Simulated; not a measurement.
Program: an electronic-structure code. Geometries: PBE0-D4/def2-TZVP. ΔE: electronic, gas phase. CCSD(T)/CBS adds triple-zeta CCSD(T) − MP2 to the extrapolated MP2 energy (def2 sets, frozen cores). This one scheme is used for every species. DFT in def2-TZVPP. B3LYP here is the variant with VWN-RPA as its local correlation; programs differ in this. One conformer a species, not always the lowest.

Reaction (formal exchange of groups at a C–Si bond): `FC(F)([SiH3])Cl` + `FC(F)Cl` → `FC(F)(Cl)C(F)(F)Cl` + SiH₄

**Question.** Is it downhill or uphill in electronic energy at CCSD(T)/CBS, and by how much? (Best estimate.)

**Answer.** The program gave: Uphill: ΔE = +5.3 kcal/mol.

**Question.** What do these levels give: PBE-D4, B3LYP-D4, ωB97M-V, B2PLYP, PBE0, HF/def2-TZVPP, MP2/def2-TZVPP, SCS-MP2/def2-TZVPP, HF/def2-QZVPP, MP2/def2-QZVPP, MP2/CBS(def2), CCSD/CBS(def2)? (An estimate is asked.)

**Answer.** The program gave: PBE-D4 6.6, B3LYP-D4 6.8, ωB97M-V 4.5, B2PLYP 6.5, PBE0 6.2, HF/def2-TZVPP 5.9, MP2/def2-TZVPP 4.4, SCS-MP2/def2-TZVPP 4.9, HF/def2-QZVPP 6.1, MP2/def2-QZVPP 5.1, MP2/CBS(def2) 5.6, CCSD/CBS(def2) 5.7 kcal/mol.

Largest T1 diagnostic among the species: 0.012.

In def2-TZVPP, CCSD(T) changes the Hartree–Fock value by −1.7 kcal/mol (the triples alone add −0.4 kcal/mol) and MP2 changes it by −1.5 kcal/mol. From PBE to PBE0 (25 % exact exchange), in def2-TZVPP and without D4, ΔE moves by −1.2 kcal/mol. The D4 term adds −1.2 kcal/mol with B3LYP and −0.7 kcal/mol with PBE0; it sums over pairs of atoms, weighted by their polarisabilities, and B3LYP, whose exchange is more repulsive, gets the larger term.

Wall-clock times of runs on species here (5 to 8 atoms): PBE-D4/def2-TZVPP single point (4 runs), 0.6 to 4.1 s each on 2 to 4 threads; PBE0-D4/def2-TZVP vibrational analysis (3 runs), 9 to 30 s each on 2 threads, plus one NVIDIA H100 GPU for one of the runs. They ran on AMD EPYC 7R13 or Arm Neoverse V1 (where recorded). Some hosts and some GPUs were shared with other jobs. The program was a development build.
